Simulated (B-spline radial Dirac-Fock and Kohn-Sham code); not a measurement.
How the binding energies of Hs⁷⁷⁺ add up

System: the Hs⁷⁷⁺ ion, configuration [Ar] 3d10 4s2 4p1 (predicted ground configuration); nuclear rms radius 5.9666 fm (A = 269).

The run's input, task.json:

```json
{"items": [{
  "Z": 108,
  "q": 77,
  "cfg": [[1, 0, 2], [2, 0, 2], [2, 1, 6], [3, 0, 2], [3, 1, 6], [3, 2, 10], [4, 0, 2], [4, 1, 1]],
  "A": 269,
  "rrms": 5.9666,
  "do": ["binding"]
}]}
```

Launch: `python xray_run.py task.json out`

Method: relaxed Dirac-Fock hole states (ΔSCF) with Breit and QED corrections and a finite nucleus. Computed with an atomic code on a B-spline grid. Correlation energy is missing from these numbers. Energies are counted from the vacuum level.

All terms are in eV, carry their sign (relaxation lowers the binding energy) and add up to the binding energy; ⟨r⟩ is the mean radius of the orbital in the initial state.

```
subshell  −ε (Koopmans)  relaxation    Breit      QED  binding energy  ⟨r⟩ (bohr)
      1s       180088.9      -71.12  -854.80  -461.24        178701.7       0.011
      2s        40542.1      -25.08  -118.62   -86.16         40312.3       0.043
   2p1/2        39524.6      -31.66  -196.51   -15.61         39280.9       0.034
   2p3/2        30643.3      -22.51   -89.11   -13.02         30518.7       0.046
      3s        14589.9       -4.65   -28.17   -20.55         14536.6       0.112
   3p1/2        14129.0       -5.89   -45.44    -4.44         14073.2       0.104
   3p3/2        11893.4       -3.78   -20.13    -4.18         11865.3       0.125
   3d3/2        11227.5       -5.55   -19.36     0.93         11203.5       0.106
   3d5/2        10822.8       -4.73   -13.36     0.04         10804.8       0.112
      4s         7158.1       -0.51    -9.97    -7.11          7140.5       0.223
      4p         6443.5       -0.43    -9.67    -1.53          6431.9       0.246
```

For the deepest level, K (1s), the Breit terms make up -0.478 % of the binding energy, QED -0.258 % and orbital relaxation -0.040 %.

Spin-orbit splittings: 2p 8762.2 eV, 3p 2208.0 eV, 3d 398.7 eV.

Going to the tabulated ground configuration of the next ion removes an electron from N2,3 (4p), computed at 6431.9 eV. NIST lists 6950 ± 120 eV as the ionisation energy of this species (theoretical), +518.14 eV from the computed value. Where a p, d or f shell is open in either ion the computed value averages over both j values and all terms, while the table refers to the lowest levels; that difference holds spin-orbit splitting (largest in heavy or highly charged ions), term energies where several electrons share open shells, and correlation, and it can reach 10 % or more.
